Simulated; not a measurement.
Ds I, 110 electrons, occupied as [Hg] 5f14 6p5 6d9 7s1 7d1 (a chosen configuration; the ground configuration is not known). Method: non-relativistic Kohn-Sham, SCAN, spin-polarised, spherical densities, point nucleus; open shells are filled with parallel spins first (spin-orbit coupling, left out, can overturn this in heavy ions); meta-GGA in the generalised Kohn-Sham scheme; relativity is left out, which matters for an element this heavy; computed with a radial shooting solver on a logarithmic mesh with Libxc functionals.

Normalised radial functions P(r) = r R(r), r in bohr:

```
   r/bohr * 6s down, o 6p down, + 7s up (the largest magnitude, 1.12, reaches the edge; | marks zero, & curves that meet)
0.0006515                             &*
0.0007831                             &*
0.0009338                             &*
 0.001114                             &*
 0.001328                             &*
 0.001596                             o+*
 0.001903                             o+*
 0.002269                             o+*
 0.002706                             o+*
 0.003227                             o+ *
 0.003879                             o+ *
 0.004625                             |& *
 0.005515                             |& *
 0.006577                             |&  *
 0.007905                             |& *
 0.009427                             |+o*
  0.01124                             |+o*
   0.0134                             |+*o
  0.01598                             +*  o
  0.01921                            *+   o
  0.02291                          * +|    o
  0.02732                         *  +|    o
  0.03257                        *  + |    o
  0.03916                       *   + |   o
  0.04669                        *  + | o
  0.05568                           *+o
  0.06639                          o  +*
  0.07917                       o     | +  *
  0.09516                      o      | +    *
   0.1135                       o     | +    *
   0.1353                           o |+  *
   0.1613                           *+|  o
   0.1939                     *    +  |       o
   0.2313                  *      +   |         o
   0.2758                      *    + |     o
   0.3288                            o|&
   0.3921                    o        |   +      *
   0.4713               o             |    +         *
    0.562                  o          |  +       *
   0.6702                           o&|
   0.7991               *        +    |          o
   0.9606    *                +       |                    o
    1.145  *                    +     |                        o
    1.366      *                    + |                       o
    1.629             *               |   +              o
    1.942                   *         |         + o
    2.334                        *    |      o       +
    2.784                           * |  o            +
    3.319                            *|o             +
    3.958                             &          +
    4.758                             &       +
    5.673                             &   +
    6.765                             & +
    8.067                             &+
    9.619                             &
    11.56                             &
    13.79                             &
    16.44                             &
    19.61                             &
    23.57                             &
     28.1                             &
    33.51                             &
```

6s down: eigenvalue -77.070 eV, 5 radial nodes at r = 0.0173, 0.0635, 0.153, 0.321, 0.664 bohr, <r> = 1.21 bohr, 90 % of the charge inside 1.70 bohr. 6p down: eigenvalue -52.128 eV, 4 radial nodes at r = 0.0540, 0.146, 0.321, 0.686 bohr, <r> = 1.32 bohr, 90 % of the charge inside 1.89 bohr. 7s up: eigenvalue -8.727 eV, 6 radial nodes at r = 0.0173, 0.0635, 0.153, 0.319, 0.646, 1.44 bohr, <r> = 3.18 bohr, 90 % of the charge inside 4.61 bohr.

Cost: the run behind this took 0.36 s of wall time on one thread (processor not recorded).
